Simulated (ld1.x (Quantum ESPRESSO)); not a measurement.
**Pt (Z = 78): ultrasoft pseudisation with LDA (PZ), scalar-relativistic reference atom.**

ld1.x (Quantum ESPRESSO) 7.5 input, shortened:

```
&input
   title='Pt', zed=78., rel=1, dft='PZ', iswitch=3,
   config='[Xe] 4f14 5d9 6s0.5 6p0'
 /
 &inputp
   pseudotype=3, tm=.true., lloc=-2, rcloc=1.40,
   nlcc=.false.,
   which_augfun='PSQ', rmatch_augfun=1.40
 /
6
5S  1  0   2.00   0.00  1.25  1.70  0.0
6S  2  0   0.50   0.00  1.25  1.70  0.0
5P  2  1   6.00   0.00  1.65  2.10  0.0
6P  3  1   0.00   0.00  1.65  2.10  0.0
5D  3  2   9.00   0.00  2.05  2.35  0.0
5D  3  2   0.00  -0.25  2.05  2.35  0.0
 &test
   configts(1)='5s2 5p6 5d9 6s0.5 6p0'
 /
```

All-electron outer shells of the reference configuration (LDA (PZ), scalar-relativistic, ld1.x):

| shell | level (eV) | outermost node (bohr) | outermost maximum (bohr) |
| --- | --- | --- | --- |
| 4d | -310.77 | 0.20 | 0.42 |
| 5s | -106.20 | 0.49 | 0.87 |
| 4f | -74.49 | – | 0.38 |
| 5p | -60.31 | 0.53 | 0.98 |
| 5d | -10.35 | 0.57 | 1.26 |
| 6s | -9.51 | 1.14 | 2.32 |
| 6p | -3.76 | 1.35 | 3.22 |

(1) Is a potential produced?

Results:

(1) No. ld1.x (Quantum ESPRESSO) 7.5 stopped with "chargeps: negative rho": the spherical valence density built from the smooth waves and the augmentation charge turned negative at some radius.

Time and hardware: the calculation behind this lasted 0.71 s of wall time on one thread (processor not recorded).
